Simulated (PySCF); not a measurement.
A species of formula C4H6F2O2 has this rotational fingerprint, computed with PBE0-D3(BJ)/def2-SVP geometry optimisation, gas phase (PySCF 2.14.0):

| Quantity | Value |
| --- | --- |
| Rotational constants | A = 4183, B = 1062, C = 955.3 MHz |
| Dipole components | \|μa\| = 1.23 D, \|μb\| = 0.50 D, \|μc\| = 1.03 D |
| Inertial defect | -67.51 u·Å² |
| κ | -0.93 |

**Question.** Which candidate fits, each taken in the one conformer that was computed?
A. `[F:1][C:2]1([F:3])[CH2:4][O:5][CH2:6][O:7][CH2:8]1` with F1–C2–C4–O5 72°, C2–C4–O5–C6 55°, C4–O5–C6–O7 -62°, O5–C6–O7–C8 62° (5,5-difluoro-1,3-dioxane)
B. `[O:1]=[CH:2][O:3][CH2:4][C@@H:5]([F:6])[CH2:7][F:8]` with O1–C2–O3–C4 -4°, C2–O3–C4–C5 -112°, O3–C4–C5–F6 68°, C4–C5–C7–F8 62°
C. `[F:1][CH2:2][C@@H:3]1[O:4][CH2:5][C@H:6]([F:7])[O:8]1` with F1–C2–C3–O4 -68°, C2–C3–O4–C5 -100°, C3–O4–C5–C6 -4°, O4–C5–C6–F7 104°, C5–C6–O8–C3 27°
D. `[CH3:1][C@@:2]1([O:3][CH:4]([F:5])[F:6])[CH2:7][O:8]1` with C1–C2–O3–C4 -82°, C2–O3–C4–F5 -161°
E. `[F:1][C@@H:2]1[CH2:3][C@H:4]([F:5])[O:6][CH2:7][O:8]1` with F1–C2–C3–C4 -76°, C2–C3–C4–F5 76°, C3–C4–O6–C7 53°, C4–O6–C7–O8 -60°

**Answer.** B. It is O=COC[C@@H](F)CF, a near-prolate asymmetric top, point group C1. The candidates at the same level (rigid rotor, commonest isotopes):

| SMILES | A (MHz) | B (MHz) | C (MHz) | μa (D) | μb (D) | μc (D) | Δ (u·Å²) | point group | rotor |
| --- | --- | --- | --- | --- | --- | --- | --- | --- | --- |
| FC[C@@H]1OC[C@H](F)O1 | 3598 | 1554 | 1378 | 2.09 | 0.42 | 0.43 | -98.87 | C1 | asymmetric top |
| F[C@@H]1C[C@H](F)OCO1 | 2921 | 2241 | 1755 | 0.00 | 0.01 | 1.98 | -110.48 | Cs | asymmetric top |
| C[C@@]1(OC(F)F)CO1 | 3791 | 1490 | 1227 | 2.49 | 0.39 | 0.28 | -60.70 | C1 | asymmetric top |
| FC1(F)COCOC1 | 3467 | 1881 | 1634 | 0.74 | 0.00 | 2.11 | -105.11 | Cs | asymmetric top |
| O=COC[C@@H](F)CF | 4183 | 1062 | 955.3 | 1.23 | 0.50 | 1.03 | -67.51 | C1 | near-prolate asymmetric top |

`FC1(F)COCOC1` has B 77 % too high; `C[C@@]1(OC(F)F)CO1` has B 40 % too high; `FC[C@@H]1OC[C@H](F)O1` has B 46 % too high; `F[C@@H]1C[C@H](F)OCO1` has B 111 % too high. No structure here is proved a minimum.

Run times: 5 timed runs behind this (PBE0-D3(BJ)/def2-SVP geometry optimisation; inputs of 14 atoms) needed 47 s to 2.1 min of wall time each (median 77 s), on one thread of Arm Neoverse N1 or Arm Neoverse V2 (where recorded). Some hosts were shared with other jobs.
